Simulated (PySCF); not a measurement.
PySCF input (M06-2X/def2-TZVPD):

```python
from pyscf import gto, scf, dft

mol = gto.M(
    atom='''
    B     0.69591944    0.23306312   -0.11186508
    O     1.07728501    1.42157826    0.29926586
    C    -0.26658478   -0.93430802    0.03338347
    O    -1.40394228   -0.85576297   -0.44604390
    H     0.63242677    1.80210014    1.07246661
    H     0.10074296   -1.88809008    0.46078218
    ''',
    basis='def2-tzvpd',
    charge=0,
    spin=1,
    verbose=4,
)

mf = dft.UKS(mol, xc='m062x').density_fit(auxbasis='def2-universal-jkfit')
mf.grids.level = 4
mf.conv_tol = 1e-9
mf.max_cycle = 100
mf.max_memory = 1500
mf.kernel()
if not mf.converged:
    mf = mf.newton()
    mf.kernel(mf.make_rdm1())
for _ in range(2):
    mo, _, stable, _ = mf.stability(return_status=True)
    if stable:
        break
    mf.kernel(mf.make_rdm1(mo, mf.mo_occ))
mf.analyze()
```

Output:

```
PySCF version 2.14.0

[INPUT] verbose = 4
[INPUT] num. atoms = 6
[INPUT] num. electrons = 29
[INPUT] charge = 0
[INPUT] spin (= nelec alpha-beta = 2S) = 1
[INPUT] symmetry False subgroup None
[INPUT] Mole.unit = angstrom
[INPUT] Symbol           X                Y                Z      unit          X                Y                Z       unit  Magmom
[INPUT]  1 B      0.695919440000   0.233063120000  -0.111865080000 AA    1.315097146361   0.440425466537  -0.211394364103 Bohr   0.0
[INPUT]  2 O      1.077285010000   1.421578260000   0.299265860000 AA    2.035773626999   2.686393576036   0.565530513832 Bohr   0.0
[INPUT]  3 C     -0.266584780000  -0.934308020000   0.033383470000 AA   -0.503772223177  -1.765586273785   0.063085615388 Bohr   0.0
[INPUT]  4 O     -1.403942280000  -0.855762970000  -0.446043900000 AA   -2.653066403897  -1.617157640844  -0.842900810533 Bohr   0.0
[INPUT]  5 H      0.632426770000   1.802100140000   1.072466610000 AA    1.195113389143   3.405475713640   2.026668170641 Bohr   0.0
[INPUT]  6 H      0.100742960000  -1.888090080000   0.460782180000 AA    0.190376603378  -3.567973149708   0.870752123280 Bohr   0.0

nuclear repulsion = 90.4591347072097
number of shells = 64
number of NR pGTOs = 236
number of NR cGTOs = 172
basis = def2-tzvpd
ecp = {}

******** <class 'pyscf.df.df_jk.DFUKS'> ********
method = DFUKS
initial guess = minao
damping factor = 0
level_shift factor = 0
DIIS = <class 'pyscf.scf.diis.CDIIS'>
diis_start_cycle = 1
diis_space = 8
diis_damp = 0
SCF conv_tol = 1e-09
SCF conv_tol_grad = None
SCF max_cycles = 100
direct_scf = False
number electrons alpha = 15  beta = 14
XC library pyscf.dft.libxc version 7.1.2
    S. Lehtola, C. Steigemann, M. J. T. Oliveira, and M. A. L. Marques,  SoftwareX 7, 1–5 (2018)
XC functionals = m062x
    Y. Zhao and D. G. Truhlar,  Theor. Chem. Acc. 120, 215 (2008)
    Y. Zhao and D. G. Truhlar,  Theor. Chem. Acc. 120, 215 (2008)
radial grids:
    Treutler-Ahlrichs [JCP 102, 346 (1995); DOI:10.1063/1.469408] (M4) radial grids

becke partition: Becke, JCP 88, 2547 (1988); DOI:10.1063/1.454033
pruning grids: <function nwchem_prune>
grids dens level: 4
symmetrized grids: False
atomic radii adjust function: <function treutler_atomic_radii_adjust>
small_rho_cutoff = 0
Set gradient conv threshold to 3.16228e-05
tot grids = 144648
******** <class 'pyscf.df.df.DF'> ********
auxbasis = def2-universal-jkfit
init E= -215.085247692926
  alpha nocc = 15  HOMO = -0.164622621140687  LUMO = -0.0590359755009437
  beta  nocc = 14  HOMO = -0.33359895502889  LUMO = -0.16462262114068

[...]
  beta  nocc = 14  HOMO = -0.320852423169892  LUMO = -0.0607291022417265
  HOMO = -0.24936204565  LUMO = -0.0607291022417  gap/eV = 5.13296
Extra cycle  E= -214.563244358692  delta_E= -9.44e-11  |g|= 5.1e-06  |ddm|= 1.62e-05
converged SCF energy = -214.563244358692  <S^2> = 0.76820923  2S+1 = 2.0181271
uhf_internal: lowest eigs of H = [0.16457965 0.17579308 0.22548792]
<class 'pyscf.df.df_jk.DFUKS'> wavefunction is stable in the internal stability analysis
**** SCF Summaries ****
Total Energy =                        -214.563244358691520
Nuclear Repulsion Energy =              90.459134707209685
One-electron Energy =                 -471.445593799512437
Two-electron Energy =                  166.423214733611218
Two-electron Coulomb Energy =          193.723015692312828
DFT Exchange-Correlation Energy =      -27.299800958701617
HOMO-LUMO gap [eV] =                     5.132963839163004
**** MO energy ****
                             alpha | beta                alpha | beta
MO #1   energy= -19.7053244672288  | -19.7047918565099  occ= 1 | 1
MO #2   energy= -19.6223862083413  | -19.617581687225   occ= 1 | 1
MO #3   energy= -10.6124138771826  | -10.612080558993   occ= 1 | 1
MO #4   energy= -7.12022954004174  | -7.11548854728178  occ= 1 | 1
MO #5   energy= -1.21411241607451  | -1.21201762196656  occ= 1 | 1
MO #6   energy= -1.15627726873379  | -1.14313704946896  occ= 1 | 1
MO #7   energy= -0.73376297282573  | -0.718236322458974 occ= 1 | 1
MO #8   energy= -0.702424600369604 | -0.695671049942039 occ= 1 | 1
MO #9   energy= -0.579402944598161 | -0.571493641400345 occ= 1 | 1
MO #10  energy= -0.538530197112582 | -0.529454080214961 occ= 1 | 1
MO #11  energy= -0.517474183131951 | -0.507676232314431 occ= 1 | 1
MO #12  energy= -0.499549927128609 | -0.496594447982698 occ= 1 | 1
MO #13  energy= -0.469846805500286 | -0.432370308486071 occ= 1 | 1
MO #14  energy= -0.333716281569227 | -0.320852423169892 occ= 1 | 1
MO #15  energy= -0.249362045649693 | -0.0607291022417265 occ= 1 | 0
MO #16  energy= -0.0294124500402724 | -0.021029626281738 occ= 0 | 0
MO #17  energy= -0.00525983582381784 | 0.00262688566212432 occ= 0 | 0
MO #18  energy= 0.0255953442048296 | 0.0285434994363882 occ= 0 | 0
MO #19  energy= 0.0342214392241565 | 0.0383007474355308 occ= 0 | 0
MO #20  energy= 0.0416054246974981 | 0.0546978902714998 occ= 0 | 0
MO #21  energy= 0.0511550561795546 | 0.0606618476099424 occ= 0 | 0
MO #22  energy= 0.0680501986364083 | 0.0782303676168713 occ= 0 | 0
MO #23  energy= 0.0810674564681314 | 0.0826992820943915 occ= 0 | 0
MO #24  energy= 0.0909670536481683 | 0.0898534009348011 occ= 0 | 0
MO #25  energy= 0.101977891326682  | 0.0974192715833849 occ= 0 | 0
MO #26  energy= 0.119179734611273  | 0.109564460332074  occ= 0 | 0
MO #27  energy= 0.125578355296814  | 0.128284087588132  occ= 0 | 0
MO #28  energy= 0.132821928486144  | 0.132117726852955  occ= 0 | 0
MO #29  energy= 0.149994265068186  | 0.146176125895363  occ= 0 | 0
MO #30  energy= 0.170964299953513  | 0.157891474685969  occ= 0 | 0
MO #31  energy= 0.186175043168694  | 0.179049876532329  occ= 0 | 0
MO #32  energy= 0.204425218038672  | 0.198701569908723  occ= 0 | 0
MO #33  energy= 0.221513102803364  | 0.20620655524501   occ= 0 | 0
MO #34  energy= 0.23015174871659   | 0.221095371969617  occ= 0 | 0
MO #35  energy= 0.240828063085194  | 0.23495423202791   occ= 0 | 0
MO #36  energy= 0.252375866436761  | 0.243322271809226  occ= 0 | 0
MO #37  energy= 0.259693419079841  | 0.249323818588275  occ= 0 | 0
MO #38  energy= 0.270201079391399  | 0.267617021976663  occ= 0 | 0
MO #39  energy= 0.27528027795174   | 0.273069182491125  occ= 0 | 0
MO #40  energy= 0.282404577090583  | 0.279580017381044  occ= 0 | 0
MO #41  energy= 0.297420837979588  | 0.294870801555528  occ= 0 | 0
MO #42  energy= 0.304152493849136  | 0.302120977802504  occ= 0 | 0
MO #43  energy= 0.308280087799475  | 0.310729744369111  occ= 0 | 0
MO #44  energy= 0.320116919595402  | 0.316976571230556  occ= 0 | 0
MO #45  energy= 0.334109661668888  | 0.32950846174231   occ= 0 | 0
MO #46  energy= 0.34719856099358   | 0.348891046090699  occ= 0 | 0
MO #47  energy= 0.365096709201998  | 0.365641735847842  occ= 0 | 0
MO #48  energy= 0.402929979215639  | 0.399077211630199  occ= 0 | 0
MO #49  energy= 0.414395216365158  | 0.410592954833775  occ= 0 | 0
MO #50  energy= 0.420110541207935  | 0.420753606004304  occ= 0 | 0
MO #51  energy= 0.445745083513592  | 0.441644855515219  occ= 0 | 0
MO #52  energy= 0.464371748064261  | 0.4577511495715    occ= 0 | 0
MO #53  energy= 0.487856115942846  | 0.479316745475085  occ= 0 | 0
MO #54  energy= 0.502059004642617  | 0.499734902991059  occ= 0 | 0
MO #55  energy= 0.515172712036666  | 0.509193539432497  occ= 0 | 0
MO #56  energy= 0.523349267626327  | 0.519912450343922  occ= 0 | 0
MO #57  energy= 0.528403343043876  | 0.525066116633676  occ= 0 | 0
MO #58  energy= 0.548225437392378  | 0.543004192520182  occ= 0 | 0
MO #59  energy= 0.57195349872859   | 0.571062163666985  occ= 0 | 0
MO #60  energy= 0.584382541075435  | 0.575828140298642  occ= 0 | 0
MO #61  energy= 0.591928018405282  | 0.586821611816574  occ= 0 | 0
MO #62  energy= 0.602935450090181  | 0.594644317745161  occ= 0 | 0
MO #63  energy= 0.615668429630876  | 0.613353239332624  occ= 0 | 0
MO #64  energy= 0.646461208007117  | 0.638902040165507  occ= 0 | 0
MO #65  energy= 0.660241249861302  | 0.643569478048427  occ= 0 | 0
MO #66  energy= 0.689190240846215  | 0.673982216323331  occ= 0 | 0
MO #67  energy= 0.699137735902443  | 0.697366396393743  occ= 0 | 0
MO #68  energy= 0.723825481340985  | 0.720763704990377  occ= 0 | 0
MO #69  energy= 0.73841771687885   | 0.735095144480082  occ= 0 | 0
MO #70  energy= 0.755330607163401  | 0.748173596046858  occ= 0 | 0
MO #71  energy= 0.78633624669564   | 0.783235469083948  occ= 0 | 0
MO #72  energy= 0.810626346871665  | 0.805138323514029  occ= 0 | 0
MO #73  energy= 0.881079728906233  | 0.874890527698621  occ= 0 | 0
MO #74  energy= 0.905579076022127  | 0.895574645041076  occ= 0 | 0
MO #75  energy= 0.920797884148091  | 0.913727659150442  occ= 0 | 0
MO #76  energy= 0.92883774832899   | 0.927180388182715  occ= 0 | 0
MO #77  energy= 0.975777490388181  | 0.95933880446845   occ= 0 | 0
MO #78  energy= 0.985483468887559  | 0.978561913276686  occ= 0 | 0
MO #79  energy= 1.01972031076667   | 1.00633089203403   occ= 0 | 0
MO #80  energy= 1.04017277541193   | 1.03586137484654   occ= 0 | 0
MO #81  energy= 1.06500505789477   | 1.05754523265471   occ= 0 | 0
MO #82  energy= 1.10428305278824   | 1.10230694041093   occ= 0 | 0
MO #83  energy= 1.15795339261426   | 1.14833992202397   occ= 0 | 0
MO #84  energy= 1.18713506145102   | 1.17765945202922   occ= 0 | 0
MO #85  energy= 1.20894650919559   | 1.20658614141349   occ= 0 | 0
MO #86  energy= 1.25812641739018   | 1.24867236937299   occ= 0 | 0
MO #87  energy= 1.28527868365699   | 1.28664510764819   occ= 0 | 0
MO #88  energy= 1.33632101091501   | 1.33094528102161   occ= 0 | 0
MO #89  energy= 1.41756010356432   | 1.41652209935221   occ= 0 | 0
MO #90  energy= 1.45112938730804   | 1.44654756451382   occ= 0 | 0
MO #91  energy= 1.55631518341173   | 1.55290356807259   occ= 0 | 0
MO #92  energy= 1.58456482536054   | 1.57994415746618   occ= 0 | 0
MO #93  energy= 1.64680454355619   | 1.64899213989499   occ= 0 | 0
MO #94  energy= 1.70910933044584   | 1.70777344635902   occ= 0 | 0
MO #95  energy= 1.74898340196963   | 1.75089166305886   occ= 0 | 0
MO #96  energy= 1.76304702508988   | 1.76737894924899   occ= 0 | 0
MO #97  energy= 1.78641979654801   | 1.78597863921143   occ= 0 | 0
MO #98  energy= 1.82173601786959   | 1.81873717757999   occ= 0 | 0
MO #99  energy= 1.85706800366878   | 1.85833171246714   occ= 0 | 0
MO #100 energy= 1.88877224276489   | 1.902634668441     occ= 0 | 0
MO #101 energy= 1.90298352392868   | 1.92608874269716   occ= 0 | 0
MO #102 energy= 1.92127511061723   | 1.93503211874532   occ= 0 | 0
MO #103 energy= 1.944527246621     | 1.95585017191023   occ= 0 | 0
MO #104 energy= 1.98985396548934   | 1.99928469265231   occ= 0 | 0
[...]
```

It need not be the lowest isomer of its formula.
